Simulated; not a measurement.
Pu4+, 90 electrons, occupied as [Rn] 5f3.5 7s0.5 (fractional occupations, a model configuration). Calculated with a radial shooting solver on a logarithmic mesh with Libxc functionals: Dirac Kohn-Sham, PBE, spin-unpolarised, spherical densities, finite nucleus; open shells fill j = l - 1/2 first; Fermi nuclear charge, rms radius 5.8948 fm.

Unscreened Slater integrals over Kohn-Sham orbitals (hartree). Large and small components are both included. Empty in this configuration: 5f7/2.

\begin{tabular}{lr}
integral & value \\ \hline
F0(7s1/2,7s1/2) & 0.30624 \\
F0(7s1/2,5f5/2) & 0.38112 \\
G3(7s1/2,5f5/2) & 0.027455 \\
F0(7s1/2,6p3/2) & 0.36177 \\
G1(7s1/2,6p3/2) & 0.048067 \\
F0(7s1/2,6p1/2) & 0.36924 \\
G1(7s1/2,6p1/2) & 0.031627 \\
F0(7s1/2,5f7/2) & 0.38019 \\
G3(7s1/2,5f7/2) & 0.028350 \\
F0(5f5/2,5f5/2) & 0.75702 \\
F2(5f5/2,5f5/2) & 0.38065 \\
F4(5f5/2,5f5/2) & 0.24944 \\
F0(5f5/2,6p3/2) & 0.59819 \\
F2(5f5/2,6p3/2) & 0.26517 \\
G2(5f5/2,6p3/2) & 0.16563 \\
G4(5f5/2,6p3/2) & 0.12502 \\
F0(5f5/2,6p1/2) & 0.65198 \\
G2(5f5/2,6p1/2) & 0.22389 \\
F0(5f5/2,5f7/2) & 0.74946 \\
F2(5f5/2,5f7/2) & 0.37669 \\
F4(5f5/2,5f7/2) & 0.24675 \\
G2(5f5/2,5f7/2) & 0.37624 \\
G4(5f5/2,5f7/2) & 0.24650 \\
G6(5f5/2,5f7/2) & 0.18118 \\
F0(6p3/2,6p3/2) & 0.52839 \\
F2(6p3/2,6p3/2) & 0.29127 \\
F0(6p3/2,6p1/2) & 0.55806 \\
G2(6p3/2,6p1/2) & 0.28908 \\
F0(6p3/2,5f7/2) & 0.59499 \\
F2(6p3/2,5f7/2) & 0.26715 \\
G2(6p3/2,5f7/2) & 0.17137 \\
G4(6p3/2,5f7/2) & 0.12864 \\
F0(6p1/2,6p1/2) & 0.59638 \\
F0(6p1/2,5f7/2) & 0.64772 \\
G4(6p1/2,5f7/2) & 0.16724 \\
F0(5f7/2,5f7/2) & 0.74215 \\
F2(5f7/2,5f7/2) & 0.37305 \\
F4(5f7/2,5f7/2) & 0.24432 \\
F6(5f7/2,5f7/2) & 0.17954 \\
\end{tabular}

The run behind this took 0.24 s on one thread (processor not recorded).
